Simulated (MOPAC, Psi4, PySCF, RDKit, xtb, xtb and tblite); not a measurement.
Two geometries of C11H8O2, SMILES O=Cc1ccc(-c2ccco2)cc1, singlet, relaxed at GFN2-xTB with one dihedral held; other torsions can differ between them too.

Structure A

```
21

O     -4.7406     0.7210     0.9618
C     -4.0506     0.3317     0.0540
C     -2.5906     0.2008     0.0915
C     -1.8895     0.5359     1.2518
C     -0.5171     0.4189     1.2942
C      0.1816    -0.0563     0.1841
C      1.6419    -0.1215     0.1980
C      2.5623     0.4122    -0.6631
C      3.8284    -0.0237    -0.2079
C      3.5843    -0.8092     0.8759
O      2.2682    -0.8792     1.1260
C     -0.5152    -0.3687    -0.9837
C     -1.8885    -0.2511    -1.0263
H     -4.4991     0.0333    -0.9156
H     -2.4466     0.8971     2.1034
H      0.0273     0.6787     2.1898
H      2.3593     1.0566    -1.4938
H      4.7820     0.2120    -0.6333
H      4.2363    -1.3580     1.5261
H      0.0314    -0.7164    -1.8475
H     -2.4278    -0.5063    -1.9274
```

Structure B

```
21

O     -4.7381     0.7192     0.9842
C     -4.0608     0.3176     0.0730
C     -2.5977     0.2008     0.0886
C     -1.8821     0.5647     1.2303
C     -0.5072     0.4565     1.2540
C      0.1760    -0.0170     0.1364
C      1.6447    -0.1284     0.1571
C      2.6130     0.7676    -0.1918
C      3.8515     0.1169     0.0328
C      3.5424    -1.1211     0.4997
O      2.2105    -1.2803     0.5787
C     -0.5356    -0.3802    -1.0044
C     -1.9116    -0.2729    -1.0291
H     -4.5225    -0.0050    -0.8824
H     -2.4295     0.9285     2.0871
H      0.0482     0.7363     2.1367
H      2.4601     1.7613    -0.5601
H      4.8289     0.5209    -0.1326
H      4.1521    -1.9498     0.8000
H     -0.0011    -0.7474    -1.8680
H     -2.4630    -0.5564    -1.9142
```

### Question
Which is lower in energy at the level B3LYP-D3(BJ)/def2-SVP // GFN2-xTB (Psi4), and by how much?

### Answer
A is lower, by 2.47 kcal/mol (dihedral C5–C6–C7–O11: 60° in A, 90° in B).

E(B) − E(A) in kcal/mol at the other levels, on the same two geometries: GFN2-xTB (xtb and tblite) 1.96; MMFF94 // GFN2-xTB (RDKit) 1.10; B3LYP/def2-SVP // GFN2-xTB (Psi4) 2.35; PBE/def2-SVP // GFN2-xTB (Psi4) 2.69; PBE-D3(BJ)/def2-SVP // GFN2-xTB (Psi4) 2.75; UFF // GFN2-xTB (RDKit) 3.04; AM1, restricted, heats of formation // GFN2-xTB (MOPAC) 0.79; PM7, restricted, heats of formation // GFN2-xTB (MOPAC) 0.47; GFN1-xTB // GFN2-xTB (xtb) 2.06; restricted B3LYP/6-31G*, spherical d, density fitting // GFN2-xTB (PySCF) 2.37; restricted B3LYP/3-21G, density fitting // GFN2-xTB (PySCF) 2.46; restricted MP2 (frozen core)/3-21G // GFN2-xTB (PySCF) 1.55.
